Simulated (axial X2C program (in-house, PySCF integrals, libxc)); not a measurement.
RaPd⁺ at several levels of theory

All values were computed with an axial X2C code built on PySCF integrals. Spin-free means the one-electron spin-free X2C Hamiltonian; two-component (2c) means X2C with spin–orbit coupling and atomic mean-field two-electron Coulomb and Gaunt terms, so the difference of the two also holds small scalar two-electron terms. Basis: Ra dyall-v2z [13s15p10d5f], Pd dyall-v2z [10s10p7d2f] (cores contracted in-house); Gaussian nuclei, density fitting, unrestricted open shells. Masses: Ra 226.025 u, Pd 105.903 u.

State, spin-free: M_S = 1/2, Λ = 0 (beyond evenly filled blocks: σα); electrons by block: σα: 25, σβ: 24, π+α: 14, π+β: 14, π-α: 14, π-β: 14, δ+α: 6, δ+β: 6, δ-α: 6, δ-β: 6, φ+α: 1, φ+β: 1, φ-α: 1, φ-β: 1. Fragments: Ra+ + Pd.

State, 2c: Ω = 1/2 (⟨Sz⟩ = 0.50, ⟨Lz⟩ = 0.00 at PBE0); electrons by block: 1/2: 39, -1/2: 38, 3/2: 20, -3/2: 20, 5/2: 7, -5/2: 7, 7/2: 1, -7/2: 1. Fragments: Ra+ + Pd.

```json
{"Hamiltonian": "spin-free", "level": "PBE0", "Re (Å)": "2.747", "ωe (cm⁻¹)": "138.5", "ωexe (cm⁻¹)": "0.298", "Be (cm⁻¹)": "0.03098", "De (eV)": "1.65", "D0 (eV)": "1.64", "k (mdyn/Å)": "0.815", "μ (D)": "-5.37"}
{"Hamiltonian": "spin-free", "level": "MP2", "Re (Å)": "2.775", "ωe (cm⁻¹)": "137.5", "ωexe (cm⁻¹)": "0.33", "Be (cm⁻¹)": "0.03036", "De (eV)": "1.29", "D0 (eV)": "1.28", "k (mdyn/Å)": "0.803", "μ (D)": "n/a"}
{"Hamiltonian": "spin-free", "level": "TPSS", "Re (Å)": "2.741", "ωe (cm⁻¹)": "142.6", "ωexe (cm⁻¹)": "0.256", "Be (cm⁻¹)": "0.03112", "De (eV)": "2.10", "D0 (eV)": "2.09", "k (mdyn/Å)": "0.864", "μ (D)": "-5.32"}
{"Hamiltonian": "spin-free", "level": "B3LYP", "Re (Å)": "2.792", "ωe (cm⁻¹)": "130.5", "ωexe (cm⁻¹)": "0.304", "Be (cm⁻¹)": "0.02999", "De (eV)": "1.52", "D0 (eV)": "1.51", "k (mdyn/Å)": "0.724", "μ (D)": "-5.49"}
{"Hamiltonian": "2c", "level": "PBE0", "Re (Å)": "2.746", "ωe (cm⁻¹)": "139.4", "ωexe (cm⁻¹)": "0.306", "Be (cm⁻¹)": "0.03101", "De (eV)": "1.67", "D0 (eV)": "1.66", "k (mdyn/Å)": "0.826", "μ (D)": "-5.32"}
{"Hamiltonian": "2c", "level": "MP2", "Re (Å)": "2.774", "ωe (cm⁻¹)": "138.5", "ωexe (cm⁻¹)": "0.329", "Be (cm⁻¹)": "0.03038", "De (eV)": "1.31", "D0 (eV)": "1.30", "k (mdyn/Å)": "0.815", "μ (D)": "n/a"}
{"Hamiltonian": "2c", "level": "TPSS", "Re (Å)": "2.739", "ωe (cm⁻¹)": "143.7", "ωexe (cm⁻¹)": "0.263", "Be (cm⁻¹)": "0.03116", "De (eV)": "2.13", "D0 (eV)": "2.12", "k (mdyn/Å)": "0.877", "μ (D)": "-5.27"}
{"Hamiltonian": "2c", "level": "B3LYP", "Re (Å)": "2.790", "ωe (cm⁻¹)": "131.4", "ωexe (cm⁻¹)": "0.315", "Be (cm⁻¹)": "0.03003", "De (eV)": "1.54", "D0 (eV)": "1.53", "k (mdyn/Å)": "0.733", "μ (D)": "-5.46"}
```

Correlated methods: 19 electrons correlated (number of frozen shells: Ra 5 s, 4 p, 3 d, 1 f; Pd 4 s, 3 p, 1 d), 213 virtual spin orbitals or spinors in MP2.

Dipoles are positive if Pd is the positive end and refer to the centre of mass.

Occupations by symmetry block were frozen at the best pattern of an incomplete PBE0 search. De is counted from the lowest determinant-based energies of the atoms at the same level, without counterpoise correction. Density functionals use the spin component along the axis (collinear). Under one Hamiltonian the search converged a single determinant, so lower ones may well exist.

No reliable constants came from HF (2c), HF (spin-free): no minimum in range, unconverged points, a curve that is not smooth, a change of character along it, or the two Hamiltonians disagreeing along it.

Rough cost a point (2c) on 1 thread(s) of a shared host, integrals apart: PBE0 4 s, TPSS 2.5 s, B3LYP 4 s.

The whole task took 6.3 min on 1 thread of Arm Neoverse N1, on a shared host.
